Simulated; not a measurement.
## Cost against result

Saddle point of C2H11NSi, closed shell (CH₇NSi ([CH3][SiH2][NH2]) + CH₄ → C₂H₈Si (C[SiH2]C) + NH₃; bonds formed: Si1–C7, N2–H6; bonds broken: Si1–N2, H6–C7), PBE0-D4/def2-TZVP structure:

```
15
angstrom
Si -0.2284 -0.4492 -0.7903
N 0.3002 -1.5346 0.6528
H 0.1504 -1.4902 -1.8340
H -1.6815 -0.3402 -1.0797
C 0.9930 0.9229 -1.1517
H -0.0906 -0.5932 1.1943
C -0.9020 0.7671 1.1382
H 1.2829 -1.7850 0.6850
H -0.2680 -2.3617 0.7978
H 1.7133 1.0076 -0.3329
H 0.4829 1.8856 -1.2199
H 1.5389 0.7378 -2.0787
H -1.8425 0.4295 1.5920
H -0.2853 1.1980 1.9408
H -1.1630 1.6055 0.4863
```

Barriers are electronic and count from the start structure reached by relaxing down the imaginary mode.

Basis: as named in each row; cores frozen in the correlated methods. B3LYP uses VWN-RPA correlation. Extrapolation: Hartree–Fock as exp(−7.88 √X), correlation as X^−2.97.

Times are rough, for one single point on 8 threads of a shared host (Oxide Virtual Turin-like).

The estimate by CCSD(T) at an estimated basis limit (MP2 extrapolated from triple and quadruple zeta, plus CCSD(T) − MP2 in triple zeta) is 2.871 eV.

```tsv
method	basis	time (s)	barrier (eV)	method less estimate
HF	STO-3G	under 1	4.381	1.510
PBE-D4	STO-3G	under 1	2.566	-0.305
B3LYP-D4	6-31G	under 1	2.723	-0.147
SPW92	def2-SVP	under 1	2.032	-0.839
PBE-D4	def2-SVP	under 1	2.392	-0.479
PBE0-D4	def2-SVP	under 1	2.589	-0.282
SPW92	def2-TZVPP	1	2.128	-0.743
BLYP-D4	def2-TZVPP	1	2.717	-0.154
PBE-D4	def2-TZVPP	2	2.473	-0.398
wB97M-V	def2-SVP	2	2.703	-0.168
B3LYP-D4	def2-TZVPP	2	2.851	-0.020
BHLYP-D4	def2-TZVPP	2	3.072	0.201
PBE0-D4	def2-TZVPP	2	2.650	-0.221
r2SCAN-D4	def2-TZVPP	2	2.668	-0.203
r2SCAN0-D4	def2-TZVPP	2	2.772	-0.099
CAM-B3LYP-D4	def2-TZVPP	2	2.919	0.048
CCSD(T)	def2-SVP	3	2.998	0.127
B2PLYP	def2-TZVPP	3	2.936	0.065
PBE-QIDH	def2-TZVPP	3	2.799	-0.072
RPA on PBE	def2-TZVPP	3	2.880	0.009
wB97M-V	def2-TZVPP	4	2.797	-0.074
B97M-V	def2-TZVPP	4	2.842	-0.029
wB97X-V	def2-TZVPP	4	2.874	0.003
MP2	def2-QZVPP	12	2.821	-0.050
CCSD(T)	def2-TZVPP	59	2.875	0.004
```

All methods are single points on the PBE0-D4 structures.

T1 diagnostic: at most 0.010.

Labels in which every atom is bracketed show which atoms are joined, not bond orders.
